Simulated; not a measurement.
Stretching the Si1–F2 bond in F2H2Si (SMILES F[SiH2]F) (multiplicity 1 held, fragments rigid). Energies count from the point at 1.592 Å.
Geometry at that point (charge 0, multiplicity 1):
```xyz
5

Si     0.2240    -0.1459     0.3605
F     -0.8952    -0.9509    -0.4350
F      0.4091     1.2675    -0.3474
H      1.4898    -0.8862     0.2617
H     -0.2505     0.0788     1.7333
```

R- and RO- levels are restricted; in cc, def2 and unpolarised 6-31G sets they are followed outwards from rest. Unrestricted levels (U-) break spin symmetry where that is lower. Active spaces are followed from a long bond inwards. Levels need not reach the same state.

Cores are frozen in the correlated methods.

Run with an electronic-structure code (Gaussian orbitals). Values without a source in brackets are computed.

Task: One of these levels gives 114.02 kcal/mol for the energy at R = 5.093 Å. Name it.
A. R-CCSD(T)/cc-pV(D+d)Z
B. U-MP2/cc-pV(D+d)Z
C. CASSCF(6,4)/cc-pV(D+d)Z
D. U-HF/cc-pV(D+d)Z

Result: D, U-HF/cc-pV(D+d)Z. The others give 152.69 (U-MP2/cc-pV(D+d)Z), -25.07 (R-CCSD(T)/cc-pV(D+d)Z), 127.61 (CASSCF(6,4)/cc-pV(D+d)Z). The negative R-CCSD(T) value is a failure of restricted coupled cluster, whose curve has turned over at this long bond, and is not the bond's true energy.

Doubts at one or more of the structures used: a spin-contaminated determinant (U-HF/cc-pV(D+d)Z, U-MP2/cc-pV(D+d)Z); other coupled-cluster roots lie near (R-CCSD(T)/cc-pV(D+d)Z); T1 above 0.05 (R-CCSD(T)/cc-pV(D+d)Z); a restricted determinant that unrestricted orbitals would lower (R-CCSD(T)/cc-pV(D+d)Z); active orbitals that take no part (CASSCF(6,4)/cc-pV(D+d)Z).

The program is a code for electronic structure.
